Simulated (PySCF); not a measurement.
**Substituent effects on chemical shifts**

Parent skeleton `[O-:1][n+:2]1[cH:3][cH:4][cH:5][cH:6][cH:7]1`; one hydrogen on atom 5 is replaced by X. Hydrogens on one atom are averaged.

[PySCF: PBE0/pcSseg-1 with gauge-including orbitals; coordinates at the GFN2-xTB level; averaged over atoms made equivalent by symmetry, fast rotation or ring inversion; no solvent model; one computed conformer; non-relativistic]

References, each an isolated molecule treated in the same way: H2O for $^{17}$O; $^{15}$N against NH3; TMS for $^{13}$C, $^{1}$H.

Parent (X = H): O1 478.3, N2 339.2, C3/C7 144.5, C4/C6 132.8, C5 123.8, H(C3)/H(C7) 8.30, H(C4)/H(C6) 7.36 ppm. Effects are Δδ = δ(X) − δ(H), positive for deshielding.

Known members:
| X | O1 | N2 | C3/C7 | C4/C6 | C5 | H(C3)/H(C7) | H(C4)/H(C6) |
| --- | --- | --- | --- | --- | --- | --- | --- |
| iPr | -17.5 | -4.2 | -0.5 | -2.4 | +22.7 | -0.07 | -0.18 |
| OH | -43.7 | -15.0 | +0.1 | -14.8 | +31.9 | -0.16 | -0.67 |
| CH=NH | +38.9 | +3.8 | +0.4 | -2.8 | +4.7 | +0.06 | +0.07 |
| CHF2 | +22.2 | +3.6 | +0.1 | -1.3 | +8.7 | +0.08 | +0.24 |
| nPr | -17.8 | -4.8 | -0.5 | -0.6 | +17.3 | -0.08 | -0.23 |

Four more derivatives gave (Δδ, ppm):
```tsv
compound	O1	N2	C3/C7	C4/C6	C5	H(C3)/H(C7)	H(C4)/H(C6)
1	-17.4	-4.9	-0.5	+0.2	+10.5	-0.09	-0.21
2	+58.0	+5.4	+0.6	+4.8	-16.5	+0.04	+0.28
3	-17.1	-4.6	-0.3	-0.7	+18.6	-0.06	-0.21
4	-20.3	-7.9	+0.8	-12.0	+41.0	-0.07	-0.24
```

Their substituents are C2H5, CH3, CN, F. Which is which?

Answers

1: X = CH3 (Cc1cc[n+]([O-])cc1); 2: X = CN (N#Cc1cc[n+]([O-])cc1); 3: X = C2H5 (CCc1cc[n+]([O-])cc1); 4: X = F ([O-][n+]1ccc(F)cc1).

Unscaled 17O shifts of doubly bonded oxygen tend to come out too high, by tens of ppm or more. Experimental scales use liquid or dissolved standards, which lie at an offset from isolated H2O (liquid H2O: subtract about 36 ppm) and NH3 (liquid NH3: subtract about 20 ppm). Unscaled 15N shifts of sp2 nitrogen come out 20 to 40 ppm too high even then.

Cost: 10 timed runs behind this (PBE0/pcSseg-1 NMR shielding; inputs of 12 to 21 atoms) needed 15 to 92 s of wall time each (median 41 s), on one thread of various Arm Neoverse and Intel Xeon processors (where recorded). Some hosts were shared, so the times are rough.
